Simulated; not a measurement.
Values are calculated unless marked as measured or tabulated.
Species: Ts I. Configuration: [Rn] 5f14 6d8 7s2 7p5 6f2 (a chosen configuration; the ground configuration is not known).

Code: a radial shooting solver on a logarithmic mesh with Libxc functionals. Model: scalar-relativistic Kohn-Sham, r2SCAN, spin-polarised, spherical densities, finite nucleus; open shells are filled with parallel spins first (spin-orbit coupling, left out, can overturn this in heavy ions); meta-GGA in the generalised Kohn-Sham scheme; Fermi nuclear charge, rms radius 6.13 fm (estimated from 0.836 A^(1/3) + 0.57 fm).

Energy parts (eV):
total: -1439284.82
kinetic: 1989514.37
electron-nucleus: -3908942.37
Hartree: 500311.40
exchange-correlation: -20168.22

Orbitals (lengths in bohr, moments of r in powers of bohr; <r^-3> diverges for s and p1/2; r(max) is where P^2 peaks):
| orbital | occ. | eigenvalue (eV) | <r^-3> | r(max) | <r^2> | <r^4> |
|---|---|---|---|---|---|---|
| 1s up | 1 | -217508.3 | - | 0.004615 | 0.0001192 | 4.633e-08 |
| 1s down | 1 | -217508.3 | - | 0.004615 | 0.0001192 | 4.633e-08 |
| 2s up | 1 | -45388.76 | - | 0.03126 | 0.001722 | 5.444e-06 |
| 2s down | 1 | -45388.57 | - | 0.03126 | 0.001722 | 5.444e-06 |
| 2p up | 3 | -32904.64 | 144600 | 0.02995 | 0.001900 | 7.371e-06 |
| 2p down | 3 | -32904.45 | 144600 | 0.02995 | 0.001900 | 7.371e-06 |
| 3s up | 1 | -12345.98 | - | 0.09146 | 0.01133 | 0.0001964 |
| 3s down | 1 | -12345.91 | - | 0.09146 | 0.01133 | 0.0001964 |
| 3p up | 3 | -9031.330 | 38900 | 0.1017 | 0.01422 | 0.0003176 |
| 3p down | 3 | -9031.263 | 38900 | 0.1017 | 0.01422 | 0.0003176 |
| 3d up | 5 | -7204.220 | 3162 | 0.08485 | 0.01229 | 0.0002618 |
| 3d down | 5 | -7204.078 | 3162 | 0.08485 | 0.01229 | 0.0002618 |
| 4s up | 1 | -3643.132 | - | 0.2033 | 0.05055 | 0.003640 |
| 4s down | 1 | -3642.967 | - | 0.2033 | 0.05055 | 0.003640 |
| 4p up | 3 | -2571.664 | 11540 | 0.2316 | 0.06613 | 0.006311 |
| 4p down | 3 | -2571.563 | 11540 | 0.2316 | 0.06613 | 0.006310 |
| 4d up | 5 | -1875.411 | 891.1 | 0.2349 | 0.07165 | 0.007738 |
| 4d down | 5 | -1875.268 | 891.1 | 0.2349 | 0.07164 | 0.007737 |
| 4f up | 7 | -1254.780 | 208.5 | 0.1975 | 0.06410 | 0.006849 |
| 4f down | 7 | -1254.619 | 208.5 | 0.1975 | 0.06409 | 0.006847 |
| 5s up | 1 | -1013.104 | - | 0.4040 | 0.1929 | 0.05139 |
| 5s down | 1 | -1012.647 | - | 0.4040 | 0.1930 | 0.05142 |
| 5p up | 3 | -654.8099 | 3377 | 0.4685 | 0.2644 | 0.09770 |
| 5p down | 3 | -654.4410 | 3374 | 0.4686 | 0.2645 | 0.09774 |
| 5d up | 5 | -395.8899 | 235.8 | 0.5133 | 0.3344 | 0.1620 |
| 5d down | 5 | -395.5640 | 235.6 | 0.5134 | 0.3343 | 0.1617 |
| 6s up | 1 | -227.8496 | - | 0.7850 | 0.7537 | 0.7855 |
| 6s down | 1 | -226.8831 | - | 0.7839 | 0.7494 | 0.7759 |
| 5f up | 7 | -161.5427 | 43.17 | 0.5546 | 0.4497 | 0.3227 |
| 5f down | 7 | -161.0822 | 43.26 | 0.5547 | 0.4480 | 0.3194 |
| 6p up | 3 | -123.8403 | 774.9 | 0.9527 | 1.159 | 1.893 |
| 6p down | 3 | -121.9920 | 784.8 | 0.9505 | 1.151 | 1.869 |
| 6d up | 5 | -48.9018 | 40.06 | 1.164 | 1.931 | 5.623 |
| 6d down | 3 | -46.6904 | 40.28 | 1.162 | 1.933 | 5.669 |
| 7s up | 1 | -39.0627 | - | 1.636 | 3.553 | 17.99 |
| 7s down | 1 | -37.1115 | - | 1.641 | 3.609 | 18.69 |
| 7p up | 3 | -16.3388 | 119.4 | 2.181 | 6.718 | 66.52 |
| 7p down | 2 | -15.0098 | 114.8 | 2.191 | 6.849 | 69.28 |
| 7d up | 0 | -2.8960 | 2.602 | 3.525 | 24.49 | 1074 |
| 6f up | 2 | -0.4313 | 0.3894 | 2.268 | 103.1 | 24530 |

The highest occupied level is 6f up at -0.431 eV. The configuration is held as typed, so some empty levels lie below it. The electron density at the nucleus is 6.516e+07 e/bohr^3 (large components only). The spin density at the nucleus is -82.1 e/bohr^3 (1s -6.0, 2s -25.0, 3s 22.1, 4s 35.3, 5s -7.6, 6s -252.6, 7s 151.7).

Run time: the run behind this took 0.76 s (wall time) on one thread (processor not recorded).
